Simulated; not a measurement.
Ru3C9Se2O9 (relaxed from a model of Ru3(CO)9Se2, whose bonding it doesn't keep). The state is a triplet with charge 0. Geometry PBE-D4/def2-SVP, that of the neutral singlet; atoms count from 1.

```xyz
23

Ru   -0.1527    1.2573   -0.5496
C    -1.4615    2.4904    0.0338
O    -2.2767    3.2339    0.3889
C    -0.5023    1.5432   -2.3855
O    -0.7299    1.7071   -3.5102
C     1.3419    2.4168   -0.4085
O     2.1775    3.2256   -0.3932
Ru   -1.7077   -1.1182   -0.2556
C    -1.7869   -2.8815    0.3970
O    -1.8133   -3.9659    0.8075
C    -2.4150   -1.4613   -1.9897
O    -2.8390   -1.6679   -3.0479
C    -3.3878   -0.5262    0.4167
O    -4.4067   -0.1609    0.8298
Ru    1.8563   -0.2478    0.8474
C     2.5098    0.8196    2.2937
O     2.8964    1.4559    3.1790
C     3.4927   -0.1248   -0.1351
O     4.4802   -0.0657   -0.7345
C     2.2043   -1.9069    1.6328
O     2.3953   -2.9440    2.1130
Se    0.6447   -1.0987   -1.2042
Se   -0.5194    0.0197    1.6746
```

In the def2 sets Ru takes a core potential; there is no spin–orbit coupling. Single mean-field runs in def2-TZVP are fitted with def2-universal-jkfit. At PBE0-D4/def2-TZVP a singlet of charge 0 lies 2.17 eV below the triplet at the same geometry.

Q: Estimate the Mulliken populations from the PBE0/def2-TZVP orbitals of the program.

A: 
| atom | charge (e) | spin (α − β) | d electrons |
| --- | --- | --- | --- |
| Ru1 | 0.22 | 0.29 | 6.71 |
| C2 | 0.06 | 0.00 | – |
| O3 | -0.09 | 0.02 | – |
| C4 | 0.06 | 0.00 | – |
| O5 | -0.09 | 0.02 | – |
| C6 | 0.04 | 0.05 | – |
| O7 | -0.11 | 0.03 | – |
| Ru8 | 0.22 | 0.57 | 6.69 |
| C9 | 0.05 | 0.08 | – |
| O10 | -0.10 | -0.01 | – |
| C11 | 0.03 | 0.02 | – |
| O12 | -0.09 | 0.02 | – |
| C13 | 0.03 | 0.02 | – |
| O14 | -0.09 | 0.02 | – |
| Ru15 | 0.25 | 0.46 | 6.73 |
| C16 | 0.05 | 0.02 | – |
| O17 | -0.09 | 0.01 | – |
| C18 | 0.05 | 0.02 | – |
| O19 | -0.09 | 0.01 | – |
| C20 | 0.07 | 0.08 | – |
| O21 | -0.10 | -0.01 | – |
| Se22 | -0.13 | 0.14 | – |
| Se23 | -0.13 | 0.15 | – |
Mulliken values depend strongly on the basis.

Q: Where does the spin sit?

A: Summed by element: Ru 1.32, C 0.29, O 0.10, Se 0.29, of 2 unpaired in all. Largest on single atoms: Ru8 0.57, Ru15 0.46, Ru1 0.29.

Q: And the Mayer bond orders between heavy atoms (over 0.3)?

A: Ru1–C2 1.04 (1.89 Å); Ru1–C4 1.04 (1.89 Å); Ru1–C6 1.08 (1.90 Å); Ru1–Se22 0.75 (2.57 Å); Ru1–Se23 0.75 (2.57 Å); Ru8–C9 1.09 (1.88 Å); Ru8–C11 1.04 (1.90 Å); Ru8–C13 1.04 (1.90 Å); Ru8–Se22 0.76 (2.54 Å); Ru8–Se23 0.76 (2.54 Å); Ru15–C16 1.01 (1.91 Å); Ru15–C18 1.01 (1.91 Å); Ru15–C20 1.10 (1.87 Å); Ru15–Se22 0.74 (2.53 Å); Ru15–Se23 0.74 (2.53 Å); C2–O3 2.26 (1.16 Å); C4–O5 2.26 (1.16 Å); C6–O7 2.22 (1.16 Å); C9–O10 2.25 (1.16 Å); C11–O12 2.26 (1.16 Å); C13–O14 2.26 (1.16 Å); C16–O17 2.26 (1.16 Å); C18–O19 2.26 (1.16 Å); C20–O21 2.24 (1.16 Å).
